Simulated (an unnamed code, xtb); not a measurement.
One start, two levels: Cl3H5Si3 (intended: SMILES Cl[SiH2][SiH2][SiH](Cl)Cl), all coordinates scaled by 1.20.

```xyz
11

Cl    -0.5338    -3.4099     0.6894
Si    -0.1127    -1.2447     1.8915
Si     1.0519     0.4855     0.2117
Si    -0.5522     0.8548    -1.9003
Cl     0.4997     2.5110    -3.4688
Cl    -2.7715     1.7308    -1.1141
H      0.9460    -1.5290     3.2738
H     -1.6474    -0.5725     2.4450
H      2.5985    -0.1671    -0.3311
H      1.3083     2.0255     1.0335
H     -0.7868    -0.6843    -2.7306
```
Charge 0, spin multiplicity 1.

With GFN2-xTB in xtb the first stationary point (very flat minimum (lowest mode 11 cm⁻¹; its symmetry is not resolved)) lies 126.7 kcal/mol below the start; the intended bonds are there; point group C1.

### Question
What does PBE0/def2-TZVP, restricted in the unnamed code give from the same start?

### Answer
The same connectivity: the first stationary point (very flat minimum (lowest mode 17 cm⁻¹; its symmetry is not resolved)) lies 151.3 kcal/mol below the start; the intended bonds are there; point group C1.
Bonds (Å): Cl1–Si2 2.064, Si2–Si3 2.342, Si2–H7 1.484, Si2–H8 1.483, Si3–Si4 2.338, Si3–H9 1.488, Si3–H10 1.489, Si4–Cl5 2.052, Si4–Cl6 2.054, Si4–H11 1.479; angles (°): Cl1–Si2–Si3 108.0, Cl1–Si2–H7 107.9, Cl1–Si2–H8 108.1, Si3–Si2–H7 111.8, Si3–Si2–H8 111.5, H7–Si2–H8 109.4, Si2–Si3–Si4 109.8, Si2–Si3–H9 109.8, Si2–Si3–H10 110.2, Si4–Si3–H9 109.2, Si4–Si3–H10 108.2, H9–Si3–H10 109.6, Si3–Si4–Cl5 109.9, Si3–Si4–Cl6 108.4 (the first ones only).  Bonds are judged by distance (1.2 times the sum of covalent radii, 1.32 for bridging hydrogen, 1.5 where pieces are held stiffly; atoms across a flat four-ring of two O, N, S or halogen bridges, and doubly bridged s-block atoms, are not joined).
